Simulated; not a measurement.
Relaxation of Au(NCMe)F (C₂H₃AuFN) with RKS PBE0-D4/def2-SVP.

```sh
$ dft run in.yaml --threads 4 --pin off --events-out ev --progress --plain --max-ram 3916MiB
```

```yaml
crystal:
  periodic: [false, false, false]
  atoms:
    - {symbol: Au, position_ang: [-0.009820, 0.007790, -2.701110]}
    - {symbol: N, position_ang: [-0.009750, -0.001380, -0.880290]}
    - {symbol: C, position_ang: [-0.002470, -0.003330, 0.270250]}
    - {symbol: C, position_ang: [0.005770, -0.005250, 1.696210]}
    - {symbol: H, position_ang: [0.267220, 0.987670, 2.062670]}
    - {symbol: H, position_ang: [0.738700, -0.726720, 2.058220]}
    - {symbol: H, position_ang: [-0.981860, -0.277850, 2.069180]}
    - {symbol: F, position_ang: [-0.007790, 0.019070, -4.575130]}
basis:
  gaussian: {orbitals: def2-SVP}
hamiltonian: {xc: pbe0, dispersion: d4}
scf: {omitted_lower_state_checks: [starts]}
output: {orbitals: {seedname: orbitals}}
relax: {f_tol: 0.02, max_steps: 100}
```

Hardware: 4 threads of Arm Neoverse V2 on a shared host. Wall time 8 s.

Positions (Å) and forces (eV/Å) at steps 1, 2, 3, 4 of 4:

```xyz
8
step=1 energy=-10011.4582 eV
Au   -0.010    0.008   -2.701   -0.008    0.005   -1.515
N    -0.010   -0.001   -0.880    0.011   -0.007    2.019
C    -0.002   -0.003    0.270   -0.010   -0.004   -0.136
C     0.006   -0.005    1.696    0.001   -0.004    0.289
H     0.267    0.988    2.063    0.077    0.293    0.190
H     0.739   -0.727    2.058    0.214   -0.211    0.186
H    -0.982   -0.278    2.069   -0.287   -0.079    0.188
F    -0.008    0.019   -4.575    0.001    0.006   -1.221
8
step=2 energy=-10011.6152 eV
Au   -0.010    0.008   -2.761   -0.002    0.002   -0.741
N    -0.009   -0.001   -0.873    0.011   -0.001    1.158
C    -0.002   -0.003    0.283   -0.010   -0.001   -0.493
C     0.006   -0.005    1.723    0.002   -0.001    0.146
H     0.268    0.992    2.099    0.020    0.078    0.033
H     0.742   -0.730    2.094    0.057   -0.056    0.032
H    -0.986   -0.279    2.105   -0.077   -0.021    0.032
F    -0.009    0.019   -4.671   -0.001    0.000   -0.167
8
step=3 energy=-10011.6373 eV
Au   -0.010    0.009   -2.791   -0.002    0.000   -0.153
N    -0.008    0.000   -0.864    0.007    0.002    0.144
C    -0.001   -0.003    0.290   -0.005   -0.001   -0.001
C     0.006   -0.005    1.735    0.001    0.000    0.053
H     0.269    0.994    2.113   -0.001   -0.004   -0.011
H     0.743   -0.732    2.107   -0.003    0.003   -0.011
H    -0.989   -0.280    2.117    0.004    0.001   -0.011
F    -0.010    0.018   -4.707   -0.001    0.000   -0.008
8
step=4 energy=-10011.6381 eV
Au   -0.010    0.009   -2.797   -0.001   -0.001   -0.009
N    -0.007    0.000   -0.862    0.005    0.002    0.014
C    -0.001   -0.002    0.292   -0.004   -0.001   -0.006
C     0.006   -0.006    1.738    0.001    0.000    0.014
H     0.268    0.994    2.115   -0.001   -0.003   -0.004
H     0.743   -0.732    2.109   -0.002    0.002   -0.004
H    -0.989   -0.280    2.118    0.002    0.001   -0.004
F    -0.011    0.018   -4.714   -0.001    0.000   -0.001
```

In the def2 sets Au takes a core potential; there is no spin–orbit coupling.
